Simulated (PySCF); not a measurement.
Identify the unknown among the candidates.

All candidates are C6H6F2.

- Rotational structure: rotational constants A, B, C: 2.989, 2.106, 1.274 GHz [PBE0-D3(BJ)/def2-SVP]
- NMR, other nuclei: isotropic shieldings of nuclei other than C and H, by class: 309 (1 F), 329 (1 F) ppm [GIAO B3LYP/pcSseg-1]
- UV, first state: lowest singlet excitation: 4.78 eV (259 nm, f = 0.123) [TDDFT CAM-B3LYP/def2-SVPD]
- Polarisability: 69.3 au [CAM-B3LYP/def2-SVPD]
- Dipole: 3.14 D [CAM-B3LYP/def2-SVPD]
- 13C NMR: chemical shifts (computed TMS as zero) by class: 152.3 (1 C), 149.5 (1 C), 130.8 (1 C), 130.5 (1 C), 28.4 (1 C), 27.9 (1 C) ppm [GIAO B3LYP/pcSseg-1]

The electronic properties come from PySCF, for the isolated species, density fitting. Levels stand in brackets. Geometry: PBE0-D3(BJ)/def2-SVP, one conformer, isolated molecule. NMR classes are plain means over equivalent atoms (diastereotopic ones count apart unless rotation or inversion swaps them), as if these changed places fast.

Question: Which candidate is it?
A. `C=C(F)/C=C\C=C/F`
B. `C=C/C=C\C=C(F)F`
C. `FC1=C(F)CCC=C1`
D. `C=C/C(F)=C(\F)C=C`

Answer: C. It is `FC1=C(F)CCC=C1`. Numbering: `[F:1][C:2]1=[C:3]([F:4])[CH2:5][CH2:6][CH:7]=[CH:8]1`. Its formula, C6H6F2, gives 3 degrees of unsaturation: 1 ring and 2 π bonds in the structure found. 6 carbons fall into 6 classes; from least to most shielded: vinylic C–F carbon [C3] (152.3 ppm), vinylic C–F carbon [C2] (149.5 ppm), alkene CH carbon [C8] (130.8 ppm), alkene CH carbon [C7] (130.5 ppm), allylic carbon [C5] (28.4 ppm), allylic carbon [C6] (27.9 ppm). The other shieldings belong to: 309 ppm, vinyl fluorine [F4]; 329 ppm, vinyl fluorine [F1]. The optimised geometry has point group C1 and is an asymmetric top.

The others, at the same levels:
- `C=C/C(F)=C(\F)C=C` fails: it has 3 carbon classes against 6; its computed 13C shifts are 156.7 (2 C), 130.5 (2 C), 121.7 (2 C) ppm, static isotropic polarisability is 92.9 au (against 69.3 au) and rotational constant A is 4.624 GHz (against 2.989 GHz).
- `C=C(F)/C=C\C=C/F` fails: its computed 13C shifts are 175.8 (1 C), 160.2 (1 C), 129.1 (1 C), 125.2 (1 C), 116.0 (1 C), 101.7 (1 C) ppm, static isotropic polarisability is 90.5 au (against 69.3 au) and rotational constant A is 6.735 GHz (against 2.989 GHz).
- `C=C/C=C\C=C(F)F` fails: its computed 13C shifts are 168.7 (1 C), 139.7 (1 C), 136.1 (1 C), 126.6 (1 C), 125.1 (1 C), 84.0 (1 C) ppm, lowest singlet excitation is 4.94 eV (251 nm, f = 0.952) (against 4.78 eV) and static isotropic polarisability is 89.8 au (against 69.3 au).

Each candidate is one conformer, not necessarily the lowest. Dipoles, sizes and rotational constants follow the conformer. The torsions of the flexible species, by atom-mapped SMILES:
- `[CH2:1]=[CH:2]/[C:3]([F:4])=[C:5](\[F:6])[CH:7]=[CH2:8]`: C1–C2–C3–F4 0°, C3–C5–C7–C8 180°
- `[CH2:1]=[C:2]([F:3])/[CH:4]=[CH:5]\[CH:6]=[CH:7]/[F:8]`: C1–C2–C4–C5 179°, C4–C5–C6–C7 -179°
- `[CH2:1]=[CH:2]/[CH:3]=[CH:4]\[CH:5]=[C:6]([F:7])[F:8]`: C1–C2–C3–C4 180°, C3–C4–C5–C6 180°

Wall-clock times with 14 atoms in the input: B3LYP/pcSseg-1 NMR shielding (4 runs), 14 to 34 s each; TDDFT CAM-B3LYP/def2-SVPD (4 runs), 88 s to 3.4 min each; PBE0-D3(BJ)/def2-SVP geometry optimisation (3 runs), 69 s to 2.8 min each. They ran on one thread of various Arm Neoverse processors. This isn't a like-for-like benchmark. The hosts were shared with other jobs.
